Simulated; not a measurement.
Results of a calculation; reference values are marked as such.
The tungsten ion W13+, 61 electrons, occupied as [Kr] 4d9 4f13 5s2 5p1 (not the ground configuration).

Code: a radial shooting solver on a logarithmic mesh with Libxc functionals. Model: scalar-relativistic Kohn-Sham, LDA (Slater exchange, Perdew-Wang correlation), spin-polarised, spherical densities, finite nucleus; open shells are filled with parallel spins first (spin-orbit coupling, left out, can overturn this in heavy ions); Fermi nuclear charge, rms radius 5.3658 fm.

Energy parts (hartree):
| part | energy |
|---|---|
| total | -16066.9538 |
| kinetic | 17698.8266 |
| electron-nucleus | -39136.1143 |
| Hartree | 5673.6066 |
| exchange-correlation | -303.2728 |

Orbitals (lengths in bohr, moments of r in powers of bohr; r(90%) holds 90 % of the orbital's charge):
1s up: occ. 1; eigenvalue (hartree) -2560.970; <r^4> 5.832e-07; r(90%) 0.0334
1s down: occ. 1; eigenvalue (hartree) -2560.963; <r^4> 5.832e-07; r(90%) 0.0334
2s up: occ. 1; eigenvalue (hartree) -450.3823; <r^4> 0.00008766; r(90%) 0.120
2s down: occ. 1; eigenvalue (hartree) -450.3509; <r^4> 0.00008766; r(90%) 0.120
2p up: occ. 3; eigenvalue (hartree) -395.4236; <r^4> 0.00006873; r(90%) 0.113
2p down: occ. 3; eigenvalue (hartree) -395.3954; <r^4> 0.00006872; r(90%) 0.113
3s up: occ. 1; eigenvalue (hartree) -111.2074; <r^4> 0.003223; r(90%) 0.295
3s down: occ. 1; eigenvalue (hartree) -111.1621; <r^4> 0.003220; r(90%) 0.295
3p up: occ. 3; eigenvalue (hartree) -94.92247; <r^4> 0.003460; r(90%) 0.301
3p down: occ. 3; eigenvalue (hartree) -94.87576; <r^4> 0.003457; r(90%) 0.301
3d up: occ. 5; eigenvalue (hartree) -76.14827; <r^4> 0.002668; r(90%) 0.283
3d down: occ. 5; eigenvalue (hartree) -76.10137; <r^4> 0.002664; r(90%) 0.283
4s up: occ. 1; eigenvalue (hartree) -30.49755; <r^4> 0.07357; r(90%) 0.641
4s down: occ. 1; eigenvalue (hartree) -30.39496; <r^4> 0.07362; r(90%) 0.642
4p up: occ. 3; eigenvalue (hartree) -25.11075; <r^4> 0.09629; r(90%) 0.688
4p down: occ. 3; eigenvalue (hartree) -25.01001; <r^4> 0.09639; r(90%) 0.688
4d up: occ. 5; eigenvalue (hartree) -18.27010; <r^4> 0.1333; r(90%) 0.749
4d down: occ. 4; eigenvalue (hartree) -18.17025; <r^4> 0.1335; r(90%) 0.749
5s up: occ. 1; eigenvalue (hartree) -11.30874; <r^4> 1.417; r(90%) 1.34
5s down: occ. 1; eigenvalue (hartree) -11.21993; <r^4> 1.424; r(90%) 1.34
4f up: occ. 7; eigenvalue (hartree) -10.59431; <r^4> 0.2430; r(90%) 0.872
4f down: occ. 6; eigenvalue (hartree) -10.49714; <r^4> 0.2441; r(90%) 0.873
5p up: occ. 1; eigenvalue (hartree) -9.65038; <r^4> 2.034; r(90%) 1.47
5p down: occ. 0; eigenvalue (hartree) -9.56383; <r^4> 2.052; r(90%) 1.47

The highest occupied level is 5p up at -262.60 eV. The electron density at the nucleus is 1.51e+06 e/bohr^3 (large components only). The spin density at the nucleus is -8.878 e/bohr^3 (1s -2.525, 2s -4.390, 3s -5.934, 4s 3.266, 5s 0.705). Spin moment in Bohr magnetons: 3. The density falls to 0.001 e/bohr^3 at r = 2.05 bohr. Summed over all electrons, <r^2> = 13.30 bohr^2, which gives a Langevin (diamagnetic) susceptibility term of -10.5 x 10^-6 cm^3/mol.

Cost: the calculation behind this took 0.18 s of wall time on one thread (processor not recorded).
